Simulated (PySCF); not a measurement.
## Electronic absorption of C3H9Cl3Si2

Compound: C3H9Cl3Si2.
Z-matrix (Å and degrees, PBE0-D3(BJ)/def2-SVP geometry), rows numbered from 1:
```
C 
Si  1  1.8693
C   2  1.8655  1  113.02
Cl  2  2.0953  1  108.61  3  -121.30
Si  2  2.3326  1  110.45  3   123.89
C   5  1.8587  2  116.62  1    71.01
Cl  5  2.0867  2  105.54  1   -50.73
Cl  5  2.0781  2  108.44  1  -165.97
H   1  1.1002  2  111.05  3   176.70
H   1  1.1010  2  110.89  3    56.25
H   1  1.1016  2  109.46  3   -63.72
H   3  1.1018  2  109.52  1    58.94
H   3  1.0998  2  110.40  1   178.14
H   3  1.1009  2  110.99  1   -61.04
H   6  1.1007  5  110.10  2   -64.40
H   6  1.1000  5  111.00  2   174.90
H   6  1.1010  5  108.99  2    54.78
```

Method used: TDDFT PBE0/def2-SVPD, vertical, gas phase, core orbitals frozen in the response (PySCF).

Problem. What does the calculation give for the low-lying excited states?

Solution. 

| state | E (eV) | λ (nm) | ν̃ (cm⁻¹) | f | main configurations (H = HOMO, L = LUMO) |
| --- | --- | --- | --- | --- | --- |
| S1 | 6.16 | 201.3 | 49670 | 0.053 | H→L (97%) |
| S2 | 6.32 | 196.1 | 51000 | 0.045 | H→L+1 (96%) |
| S3 | 6.97 | 177.9 | 56220 | 0.016 | H→L+2 (97%) |
| S4 | 7.07 | 175.3 | 57040 | 0.0023 | H-1→L (94%) |
| S5 | 7.42 | 167.0 | 59870 | 0.062 | H→L+3 (67%), H→L+4 (14%) |
| S6 | 7.45 | 166.5 | 60070 | 0.015 | H-1→L+1 (71%), H-2→L (15%) |
| S7 | 7.47 | 166.0 | 60240 | 0.055 | H-2→L (60%), H-1→L+1 (16%) |
| S8 | 7.57 | 163.7 | 61080 | 0.085 | H-3→L (43%), H-2→L+1 (16%), H→L+4 (10%) |
| S9 | 7.58 | 163.5 | 61150 | 0.019 | H-2→L+1 (68%), H-3→L (10%), H-2→L (8%) |
| S10 | 7.67 | 161.6 | 61860 | 0.0097 | H-3→L+1 (32%), H-4→L (29%), H-3→L (10%) |

Triplets, Tamm–Dancoff:

```
state  E (eV)  λ (nm)  main configurations (H = HOMO, L = LUMO)
   T1    5.39   230.0                                 H→L (92%)
   T2    5.56   222.8                               H→L+1 (92%)
   T3    6.73   184.3                  H→L+2 (59%), H→L+3 (24%)
   T4    6.82   181.9                               H-1→L (89%)
```

The lowest singlet lies at 6.16 eV (201 nm, ultraviolet) and is of moderate strength; its leading configuration is HOMO→LUMO (97%). The most intense listed level is S8 at 7.57 eV (164 nm, f = 0.085), 1.41 eV above S1. S8/S9 lie within about 0.01 eV of each other. Löwdin shares by element: HOMO silicon 38%, chlorine 29% or more (atoms not listed hold the other 33%); LUMO silicon 42%, chlorine 35% or more (atoms not listed hold the other 24%). Of the 10 states listed, 8 reach f = 0.01 and none stays under 0.0005. The oscillator strengths of these states sum to 0.362; summed over the whole spectrum of an exact calculation they would give the number of electrons, 106 (Thomas–Reiche–Kuhn). Weighted by f, the mean energy of these states is 7.14 eV. All these states lie below the vertical ionisation energy of 9.41 eV (ΔSCF). Only the lowest 10 singlets were computed, as vertical energies without vibronic structure.

One conformer stands for the species.

Run time: the TDDFT PBE0/def2-SVPD run behind this (17 atoms in its input) needed 5.8 min of wall time on one thread (processor not recorded).
